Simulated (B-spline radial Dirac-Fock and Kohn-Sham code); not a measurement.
Ionisation of each subshell: Pa⁵⁺

System: Pa⁵⁺, [Xe] 4f14 5d10 6s2 6p6, inside a Watson sphere of charge -5 and radius 3 Å (a model of the Madelung potential; inside it an electron's potential energy is raised by 24.0 eV); nuclear rms radius 5.6995 fm (A = 231).

Input file task.json (cfg lists n, l and occupation; rrms is the nuclear radius in fm):

```json
{"items": [{
  "Z": 91,
  "q": 5,
  "cfg": [[1, 0, 2], [2, 0, 2], [2, 1, 6], [3, 0, 2], [3, 1, 6], [3, 2, 10], [4, 0, 2], [4, 1, 6], [4, 2, 10], [4, 3, 14], [5, 0, 2], [5, 1, 6], [5, 2, 10], [6, 0, 2], [6, 1, 6]],
  "A": 231,
  "rrms": 5.6995,
  "watson": [-5, 3.0],
  "do": ["binding"]
}]}
```

Run with: `python xray_run.py task.json out`

Method: ΔSCF Dirac-Fock with Breit, self-energy and vacuum polarisation, finite nucleus, configuration average. Computed with a radial atomic solver. Correlation and solid-state effects are left out. Energies are counted from the vacuum level.

All terms are in eV, carry their sign (relaxation lowers the binding energy) and add up to the binding energy; ⟨r⟩ is the mean radius of the orbital in the initial state.

```
subshell  −ε (Koopmans)  relaxation    Gaunt  retardation      QED  binding energy  ⟨r⟩ (bohr)
       K       113442.5     -101.05  -511.23        49.30  -246.20        112633.3       0.014
      L1        21311.4      -59.38   -61.61         4.74   -40.40         21154.8       0.057
      L2        20515.8      -65.15  -104.19        10.06    -2.91         20353.6       0.047
      L3        16886.3      -59.26   -66.41        15.70    -5.17         16771.1       0.057
      M1         5466.5      -32.31   -11.99         0.90    -9.50          5413.6       0.149
      M2         5106.1      -33.88   -20.44         1.61    -0.95          5052.4       0.141
      M3         4263.5      -30.65   -12.53         3.14    -1.36          4222.1       0.159
      M4         3693.5      -34.33    -9.05         0.87     0.69          3651.6       0.137
      M5         3522.9      -33.26    -6.29         0.95     0.26          3484.5       0.143
      N1         1451.3      -13.53    -2.63         0.19    -2.49          1432.9       0.325
      N2         1288.4      -13.67    -4.65         0.34    -0.18          1270.2       0.324
      N3         1067.1      -12.00    -2.52         0.73    -0.29          1053.1       0.359
      N4          805.9      -12.26    -1.36         0.10     0.22           792.6       0.357
      N5          764.8      -11.76    -0.71         0.12     0.12           752.5       0.367
      N6          420.6      -12.50     0.22        -0.11     0.20           408.4       0.359
      N7          410.1      -12.23     0.51        -0.10     0.16           398.5       0.364
      O1          358.0       -4.27    -0.49         0.02    -0.59           352.7       0.685
      O2          292.7       -4.06    -0.90         0.05    -0.01           287.8       0.714
      O3          241.1       -3.42    -0.41         0.14    -0.04           237.4       0.788
      O4          141.3       -2.94    -0.09        -0.01     0.07           138.3       0.884
      O5          133.4       -2.76     0.03         0.00     0.05           130.7       0.910
      P1          82.04       -0.65    -0.09         0.00    -0.13           81.18       1.475
      P2          59.61       -0.61    -0.16         0.01     0.00           58.86       1.601
      P3          49.02       -0.45    -0.06         0.03     0.00           48.53       1.767
```

For the deepest level, K (1s), the Breit terms make up -0.410 % of the binding energy, QED -0.219 % and orbital relaxation -0.090 %.

Spin-orbit splittings: 2p 3582.4 eV, 3p 830.3 eV, 3d 167.1 eV, 4p 217.2 eV, 4d 40.05 eV, 4f 9.94 eV, 5p 50.40 eV, 5d 7.61 eV.
